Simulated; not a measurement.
Values are calculated unless marked as measured or tabulated.
Rg I, 111 electrons, occupied as [Rn] 5f14 6d9 7s1 7d1 (a chosen configuration; the ground configuration is not known). Code: a radial shooting solver on a logarithmic mesh with Libxc functionals. Model: non-relativistic Kohn-Sham, PBE, spin-polarised, spherical densities, point nucleus; open shells are filled with parallel spins first (spin-orbit coupling, left out, can overturn this in heavy ions); relativity is left out, which matters for an element this heavy.

Unscreened Slater integrals over Kohn-Sham orbitals (hartree). They are taken over the spin-up orbitals.

integral,value
"F0(7d,7d)",0.094656
"F2(7d,7d)",0.050263
"F4(7d,7d)",0.032992
"F0(7d,7s)",0.12063
"G2(7d,7s)",0.010464
"F0(7d,6d)",0.12282
"F2(7d,6d)",0.010944
"F4(7d,6d)",0.0031877
"G0(7d,6d)",0.0015484
"G2(7d,6d)",0.0018919
"G4(7d,6d)",0.0015197
"F0(7d,6p)",0.12345
"F2(7d,6p)",0.0074647
"G1(7d,6p)",0.0026752
"G3(7d,6p)",0.0018472
"F0(7s,7s)",0.28322
"F0(7s,6d)",0.34050
"G2(7s,6d)",0.059463
"F0(7s,6p)",0.35245
"G1(7s,6p)",0.020497
"F0(6d,6d)",0.52981
"F2(6d,6d)",0.28120
"F4(6d,6d)",0.18824
"F0(6d,6p)",0.59434
"F2(6d,6p)",0.30474
"G1(6d,6p)",0.36790
"G3(6d,6p)",0.23072
"F0(6p,6p)",0.69456
"F2(6p,6p)",0.38173

Derived for the open shells (J is the average intra-shell exchange parameter used in DFT+U). 6d: Racah B = F2/49 - 5 F4/441 = 0.003604 hartree, C = 35 F4/441 = 0.01494 hartree, C/B = 4.14, F4/F2 = 0.669, J = (F2 + F4)/14 = 0.03353 hartree. 7d: Racah B = F2/49 - 5 F4/441 = 0.0006517 hartree, C = 35 F4/441 = 0.002618 hartree, C/B = 4.02, F4/F2 = 0.656, J = (F2 + F4)/14 = 0.005947 hartree.

Time and hardware: the run behind this took 0.43 s of wall time on one thread of Arm Neoverse N1. The host was shared with other jobs, which can slow a run.
